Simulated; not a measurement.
Results of a calculation; reference values are marked as such.
Species: Bk+. Configuration: [Rn] 5f8 7p2 (not the ground configuration). Level of theory: scalar-relativistic Kohn-Sham, PBE, spin-polarised, spherical densities, point nucleus; open shells are filled with parallel spins first (spin-orbit coupling, left out, can overturn this in heavy ions) (a radial shooting solver on a logarithmic mesh with Libxc functionals).

Unscreened Slater integrals over Kohn-Sham orbitals (eV). They are taken over the spin-up orbitals.

integral     value
F0(7p,7p)   5.6028
F2(7p,7p)   3.1495
F0(7p,5f)   7.1473
F2(7p,5f)   1.1717
G2(7p,5f)  0.29478
G4(7p,5f)  0.26444
F0(7p,6p)   6.9728
F2(7p,6p)   1.6637
G0(7p,6p)  0.28138
G2(7p,6p)  0.38988
F0(7p,6s)   7.0937
G1(7p,6s)  0.50862
F0(5f,5f)   21.430
F2(5f,5f)   10.630
F4(5f,5f)   6.9306
F6(5f,5f)   5.0843
F0(5f,6p)   17.047
F2(5f,6p)   7.5498
G2(5f,6p)   4.9377
G4(5f,6p)   3.6539
F0(5f,6s)   19.675
G3(5f,6s)   6.1889
F0(6p,6p)   15.100
F2(6p,6p)   8.2670
F0(6p,6s)   16.530
G1(6p,6s)   10.179
F0(6s,6s)   18.685

Derived for the open shells (J is the average intra-shell exchange parameter used in DFT+U). 5f: F4/F2 = 0.652, F6/F2 = 0.478, J = (286 F2 + 195 F4 + 250 F6)/6435 = 0.8800 eV. 7p: J = F2/5 = 0.6299 eV.

The calculation behind this needed 0.33 s of wall time on one thread (processor not recorded).
